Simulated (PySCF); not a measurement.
Screening by computed properties: pick the candidate that meets the target.

Species are written as SMILES; each is one conformer at its optimised geometry, gas phase, non-relativistic unless stated. Electronic properties by PySCF.

Dipoles, sizes and rotational constants follow the conformer. The torsions of the flexible species, by atom-mapped SMILES:
- `[O:1]=[C:2]([OH:3])[SiH:4]1[NH:5][SiH2:6][NH:7]1`: O1–C2–Si4–N5 133°, H–O3–C2–O1 0°
- `[SiH3:1][O:2][SiH2:3][NH:4][SiH2:5][SiH3:6]`: Si1–O2–Si3–N4 51°, O2–Si3–N4–Si5 31°, Si3–N4–Si5–Si6 42°
- `[N:1]#[C:2][CH2:3][SiH2:4][SiH3:5]`: C2–C3–Si4–Si5 58°
- `[N:1]#[C:2][SiH2:3][SiH2:4][CH2:5][CH:6]([Cl:7])[Cl:8]`: C2–Si3–Si4–C5 -23°, Si3–Si4–C5–C6 -82°, Si4–C5–C6–Cl7 54°
- `[CH2:1]=[CH:2][c:3]1[cH:4][c:5]([C:6]#[N:7])[cH:8][cH:9][n:10]1`: C1–C2–C3–C4 180°
- `[CH:1]#[C:2][Si@@H:3]([NH2:4])[SiH3:5]`: H–N4–Si3–C2 -63°, H–N4–Si3–C2 76°

The conformers of `O=C[C@H]1CC(=O)[SiH2]C1=O` and `N#C[C@@]12CC=C[C@]1(C#N)C2` aren't listed.

Problem. Wanted: HOMO–LUMO gap between 7.5 eV and 8.3 eV (CAM-B3LYP/def2-SVPD) and dipole moment below 3.6 D (CAM-B3LYP/def2-SVPD), at GFN2-xTB geometries. Which candidate meets both?
A. `N#C[SiH2][SiH2]CC(Cl)Cl`
B. `[SiH2](O[SiH3])N[SiH2][SiH3]`
C. `O=C(O)[SiH]1N[SiH2]N1`
D. `n1ccc(C#N)cc1C=C`
E. `c1c2cccnc2ncc1`
F. `Cc1ncc(C#N)cc1F`
G. `[SiH3][SiH2]CC#N`

Solution. F. Computed values:
```csv
species,HOMO–LUMO gap,dipole moment
n1ccc(C#N)cc1C=C,7.31 eV,2.73 D
c1c2cccnc2ncc1,7.71 eV,4.31 D
Cc1ncc(C#N)cc1F,8.16 eV,3.39 D
O=C(O)[SiH]1N[SiH2]N1,8.47 eV,2.09 D
[SiH2](O[SiH3])N[SiH2][SiH3],9.29 eV,1.10 D
N#C[SiH2][SiH2]CC(Cl)Cl,10.22 eV,4.91 D
[SiH3][SiH2]CC#N,10.50 eV,3.89 D
```

Problem. Wanted: smallest rotational constant above 1.2 GHz (GFN2-xTB) and lowest triplet excitation (Tamm–Dancoff) above 3.6 eV (TDA CAM-B3LYP/def2-SVPD), at GFN2-xTB geometries. Which candidate meets both?
A. `O=C(O)[SiH]1N[SiH2]N1`
B. `N#C[SiH2][SiH2]CC(Cl)Cl`
C. `c1cnc2ncccc2c1`
D. `Cc1ncc(C#N)cc1F`
E. `N([SiH2]O[SiH3])[SiH2][SiH3]`
F. `[SiH3][Si@@H](C#C)N`

Solution. F. Computed values:
```
                     species  smallest rotational constant  lowest triplet excitation (Tamm–Dancoff)
     N#C[SiH2][SiH2]CC(Cl)Cl                     0.544 GHz                                   5.90 eV
             Cc1ncc(C#N)cc1F                     0.704 GHz                                   3.75 eV
N([SiH2]O[SiH3])[SiH2][SiH3]                     0.780 GHz                                   5.59 eV
              c1cnc2ncccc2c1                     0.940 GHz                                   3.44 eV
       O=C(O)[SiH]1N[SiH2]N1                     1.045 GHz                                   4.02 eV
         [SiH3][Si@@H](C#C)N                     1.454 GHz                                   5.00 eV
```

Problem. Wanted: HOMO energy below -10.1 eV (CAM-B3LYP/def2-SVPD) and lowest singlet excitation above 4.8 eV (TDDFT CAM-B3LYP/def2-SVPD), at GFN2-xTB geometries. Which candidate meets both?
A. `O=C(O)[SiH]1N[SiH2]N1`
B. `C1(=O)[SiH2]C(C[C@@H]1C=O)=O`
C. `ClC(C[SiH2][SiH2]C#N)Cl`
D. `N#C[C@@]12CC=C[C@]1(C#N)C2`
E. `C(#N)C[SiH2][SiH3]`
F. `C1=CC=C2C=NN=CC2=C1`
G. `Cc1ncc(C#N)cc1F`

Solution. C. Computed values:
```
                     species  HOMO energy  lowest singlet excitation
     ClC(C[SiH2][SiH2]C#N)Cl    -10.19 eV                    6.90 eV
          C(#N)C[SiH2][SiH3]    -10.06 eV                    7.35 eV
  N#C[C@@]12CC=C[C@]1(C#N)C2     -9.32 eV                    6.40 eV
             Cc1ncc(C#N)cc1F     -9.19 eV                    4.95 eV
       O=C(O)[SiH]1N[SiH2]N1     -8.69 eV                    4.62 eV
C1(=O)[SiH2]C(C[C@@H]1C=O)=O     -8.28 eV                    3.15 eV
         C1=CC=C2C=NN=CC2=C1     -8.06 eV                    3.62 eV
```

Problem. Wanted: static isotropic polarisability below 83 au (CAM-B3LYP/def2-SVPD) and electronic spatial extent ⟨r²⟩ about the centre of nuclear charge below 1300 bohr² (CAM-B3LYP/def2-SVPD), at GFN2-xTB geometries. Which candidate meets both?
A. `C=Cc1cc(C#N)ccn1`
B. `C#C[Si@@H](N)[SiH3]`
C. `[SiH3]O[SiH2]N[SiH2][SiH3]`
D. `c1c(C#N)cc(F)c(n1)C`
E. `c1cnc2ncccc2c1`
F. `O=C(O)[SiH]1N[SiH2]N1`
G. `N#C[SiH2][SiH2]CC(Cl)Cl`

Solution. F. Computed values:
```
                   species  static isotropic polarisability  electronic spatial extent ⟨r²⟩ about the centre of nuclear charge
     O=C(O)[SiH]1N[SiH2]N1                          79.5 au                                                         1156 bohr²
       C#C[Si@@H](N)[SiH3]                          85.6 au                                                          855 bohr²
       c1c(C#N)cc(F)c(n1)C                          92.8 au                                                         1497 bohr²
            c1cnc2ncccc2c1                         103.7 au                                                         1198 bohr²
          C=Cc1cc(C#N)ccn1                         107.4 au                                                         1573 bohr²
[SiH3]O[SiH2]N[SiH2][SiH3]                         114.1 au                                                         1645 bohr²
   N#C[SiH2][SiH2]CC(Cl)Cl                         119.6 au                                                         2136 bohr²
```

Timing: 11 timed runs behind this (TDDFT CAM-B3LYP/def2-SVPD; inputs of 12 to 17 atoms) took 20 s to 2.9 min of wall time each (median 66 s), on one thread of various AMD EPYC, Arm Neoverse and Intel Xeon processors (where recorded). Some hosts were shared with other jobs, which can slow a run.
